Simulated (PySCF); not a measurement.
Isomers of C6H9GaO2, from PBE0-D3(BJ)/def2-SVP geometry optimisation, gas phase in PySCF. One conformer each, no zero-point energy, no frequencies.

Problem. Which is lower in electronic energy at this level?
A. `[CH:1]1=[CH:2][O:3][Ga@@H-:4]([CH:5]2[CH2:6][CH2:7]2)[O+:8]=[CH:9]1` with O3–Ga4–C5–C6 47°: A = 1820, B = 1035, C = 941.9 MHz, dipole 2.52 D
B. `[CH2:1]=[CH:2][CH2:3][Ga@@H-:4]1[O:5][CH:6]=[CH:7][CH:8]=[O+:9]1` with C1–C2–C3–Ga4 97°, C2–C3–Ga4–O5 41°: A = 1473, B = 1183, C = 942.3 MHz, dipole 2.32 D

Solution. B. That is `C=C[CH2][Ga@@H-]1[O]C=CC=[O+]1`, 3.6 kcal/mol below the other.

```
                          SMILES                                                        mapped SMILES       E (Eh)  relative (kcal/mol)  relative (kJ/mol)  dipole (D)
  C=C[CH2][Ga@@H-]1[O]C=CC=[O+]1     [CH2:1]=[CH:2][CH2:3][Ga@@H-:4]1[O:5][CH:6]=[CH:7][CH:8]=[O+:9]1  -2308.16842                  0.0                0.0        2.32
C1=C[O][Ga@@H-]([CH]2CC2)[O+]=C1  [CH:1]1=[CH:2][O:3][Ga@@H-:4]([CH:5]2[CH2:6][CH2:7]2)[O+:8]=[CH:9]1  -2308.16265                  3.6               15.1        2.52
```

As drawn, the higher has a three-membered ring, which the lower lacks.

Time and hardware: of two timed runs behind this (PBE0-D3(BJ)/def2-SVP geometry optimisation; inputs of 18 atoms), the shorter took 3.1 min of wall time and the longer 4.3 min, on one thread of Arm Neoverse V1 or Intel Xeon 6975P-C. The hosts were shared with other jobs.
